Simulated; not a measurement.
All-electron atom: Am48+ in [Kr] 4d10 4f1. Method: scalar-relativistic Kohn-Sham, BLYP, spin-polarised, spherical densities, finite nucleus; open shells are filled with parallel spins first (spin-orbit coupling, left out, can overturn this in heavy ions); Fermi nuclear charge, rms radius 5.9048 fm; computed with a radial shooting solver on a logarithmic mesh with Libxc functionals.

Normalised radial functions P(r) = r R(r), r in bohr:

```
   r/bohr * 4s down, o 4d down, + 4f up (the largest magnitude, 2.22, reaches the edge; | marks zero, & curves that meet)
 0.001287                             &    *
  0.00189                             &     *
 0.002753                             &      *
 0.004042                             &       *
 0.005886                             &       *
 0.008642                             &     *
  0.01259                             +o*
  0.01848                         *   + o
  0.02713                   *         +   o
  0.03951                  *          |+      o
  0.05801                           * | +          o
  0.08449                             |     +      *  o
    0.124                             |         o  + *
   0.1807                    o*       |                     +
   0.2652  *  o                       |                       +
   0.3894         o *                 |               +
   0.5672                       o *   |    +
   0.8327                            o*+
    1.213                             &
```

4s down: eigenvalue -3580.7 eV, 3 radial nodes at r = 0.0146, 0.0610, 0.163 bohr, <r> = 0.288 bohr, 90 % of the charge inside 0.408 bohr. 4d down: eigenvalue -2790.3 eV, 1 radial node at r = 0.154 bohr, <r> = 0.306 bohr, 90 % of the charge inside 0.446 bohr. 4f up: eigenvalue -2447.3 eV, 0 radial nodes, <r> = 0.282 bohr, 90 % of the charge inside 0.420 bohr.

The calculation behind this took 0.29 s of wall time on one thread (processor not recorded).
